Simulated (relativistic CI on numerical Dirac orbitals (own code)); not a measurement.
**Th52+: computed level list**

Calculated at this level of theory: Dirac-Coulomb-Breit CI, separate exchange-only KLI orbitals for each configuration, model QED, unscaled Slater integrals (own radial code, finite nucleus).

Configurations in the expansion (outside the closed core [Ar] 3d10): 4s2 4p6 4d2, 4s2 4p6 4d 4f, 4s2 4p5 4d3, 4s2 4p5 4d2 4f, 4s 4p6 4d3, 4s 4p6 4d2 4f, 4s2 4p6 4f 5s, 4s2 4p6 4d 5s, 4s2 4p6 4d 5p, 4s2 4p6 4f2, 4s2 4p5 4f3, 4s 4p6 4f3, 4s2 4p6 4f 5p, 4s2 4p5 4f2 5p, 4s 4p6 4f2 5p. Double excitations out of closed p, d and f shells are left out; levels of such configurations are missing from the list, as are those of other unlisted configurations, and high levels can miss mixing partners.

The lowest level is 4s2 4p6 4d2 3F_2, with 71 % of that term; Hund's rules for 4s2 4p6 4d2 give 3F with J = 2, in agreement.

| No. | Configuration | Term | J | E (cm⁻¹) | % | Next component (%) | Landé g | jj configuration (%) |
| --- | --- | --- | --- | --- | --- | --- | --- | --- |
| 1 | 4s2 4p6 4d2 | 3F | 2 | 0 | 71 | 24 1D | 0.771 | 4d3/2^2 (99) |
| 2 | 4s2 4p6 4d2 | 3P | 0 | 98531 | 68 | 32 1S |  | 4d3/2^2 (99) |
| 3 | 4s2 4p6 4d2 | 3F | 3 | 415027 | 99 | 1 4s2 4p5 4d2 4f 3F | 1.076 | 4d3/2 4d5/2 (99) |
| 4 | 4s2 4p6 4d2 | 3P | 2 | 457833 | 50 | 28 1D | 1.169 | 4d3/2 4d5/2 (99) |
| 5 | 4s2 4p6 4d2 | 3P | 1 | 474081 | 99 |  | 1.494 | 4d3/2 4d5/2 (99) |
| 6 | 4s2 4p6 4d2 | 1G | 4 | 475266 | 73 | 27 3F | 1.060 | 4d3/2 4d5/2 (99) |
| 7 | 4s2 4p6 4d2 | 3F | 4 | 864946 | 73 | 27 1G | 1.176 | 4d5/2^2 (99) |
| 8 | 4s2 4p6 4d2 | 1D | 2 | 899448 | 47 | 46 3P | 1.204 | 4d5/2^2 (99) |
| 9 | 4s2 4p6 4d2 | 1S | 0 | 1006130 | 68 | 32 3P |  | 4d5/2^2 (99) |
| 10 | 4s2 4p5 4d3 | 3D° | 2 | 1771502 | 28 | 19 5F° | 1.094 | 4p3/2^3 4d3/2^3 (97) |
| 11 | 4s2 4p5 4d3 | 5D° | 1 | 1797783 | 27 | 22 3P° | 1.015 | 4p3/2^3 4d3/2^3 (94) |
| 12 | 4s2 4p5 4d3 | 5D° | 0 | 1811644 | 47 | 46 3P° |  | 4p3/2^3 4d3/2^3 (98) |
| 13 | 4s2 4p5 4d3 | 3F° | 3 | 1825424 | 25 | 18 3G° | 1.062 | 4p3/2^3 4d3/2^3 (98) |
| 14 | 4s2 4p5 4d3 | 5F° | 3 | 2138830 | 37 | 24 5D° | 1.279 | 4p3/2^3 4d3/2^2 4d5/2 (98) |
| 15 | 4s2 4p5 4d3 | 5S° | 2 | 2166438 | 28 | 22 3P° | 1.544 | 4p3/2^3 4d3/2^2 4d5/2 (97) |
| 16 | 4s2 4p5 4d3 | 5G° | 4 | 2169548 | 32 | 23 5F° | 1.192 | 4p3/2^3 4d3/2^2 4d5/2 (98) |
| 17 | 4s2 4p5 4d3 | 5D° | 2 | 2192593 | 38 | 36 3F° | 1.079 | 4p3/2^3 4d3/2^2 4d5/2 (96) |
| 18 | 4s2 4p5 4d3 | 5D° | 1 | 2199043 | 40 | 34 3D° | 0.986 | 4p3/2^3 4d3/2^2 4d5/2 (98) |
| 19 | 4s2 4p5 4d3 | 3G° | 5 | 2209632 | 32 | 32 3H° | 1.145 | 4p3/2^3 4d3/2^2 4d5/2 (97) |
| 20 | 4s2 4p5 4d3 | 3P° | 0 | 2212288 | 39 | 38 5D° |  | 4p3/2^3 4d3/2^2 4d5/2 (96) |
| 21 | 4s2 4p5 4d3 | 3G° | 3 | 2213550 | 44 | 23 3F° | 1.021 | 4p3/2^3 4d3/2^2 4d5/2 (97) |
| 22 | 4s2 4p5 4d3 | 3F° | 4 | 2214831 | 30 | 20 3H° | 1.088 | 4p3/2^3 4d3/2^2 4d5/2 (97) |
| 23 | 4s2 4p5 4d3 | 3H° | 6 | 2217583 | 43 | 25 3I° | 1.111 | 4p3/2^3 4d3/2^2 4d5/2 (99) |
| 24 | 4s2 4p5 4d3 | 3G° | 4 | 2251779 | 33 | 22 3F° | 1.094 | 4p3/2^3 4d3/2^2 4d5/2 (98) |
| 25 | 4s2 4p5 4d3 | 3D° | 2 | 2258124 | 32 | 24 1D° | 1.201 | 4p3/2^3 4d3/2^2 4d5/2 (97) |
| 26 | 4s2 4p5 4d3 | 3S° | 1 | 2259173 | 33 | 26 3P° | 1.621 | 4p3/2^3 4d3/2^2 4d5/2 (98) |
| 27 | 4s2 4p5 4d3 | 3G° | 3 | 2265127 | 26 | 21 3F° | 1.147 | 4p3/2^3 4d3/2^2 4d5/2 (96) |
| 28 | 4s2 4p5 4d3 | 3G° | 5 | 2297259 | 31 | 31 1H° | 1.073 | 4p3/2^3 4d3/2^2 4d5/2 (98) |
| 29 | 4s2 4p5 4d3 | 3G° | 3 | 2323680 | 46 | 22 4s2 4p6 4d 4f 3G° | 0.841 | 4p3/2^3 4d3/2^2 4d5/2 (66) |
| 30 | 4s2 4p5 4d3 | 3F° | 4 | 2333401 | 38 | 22 5D° | 1.204 | 4p3/2^3 4d3/2^2 4d5/2 (96) |

Energies count from the lowest computed level; ° marks odd parity. Filled j subshells are mostly left out of the jj labels.

The mean weight of the leading LS term, summed over parents, in these 30 levels is 46 %, and that of the leading jj configuration (from the same eigenvectors) 97 %, so jj coupling describes them better and the LS labels are nominal.

At this charge energies of transitions that change n are usually good to better than 1 %, and those within a shell (Δn = 0) to a few per cent.

LS names give the leading component of a level, which can be under half, so a name can repeat, a term be missing and a line seem to break the LS rules.

Cost: the run behind this took 1.2 s of wall time on one thread of Intel Xeon Platinum 8488C (Sapphire Rapids). The host was shared with other jobs.
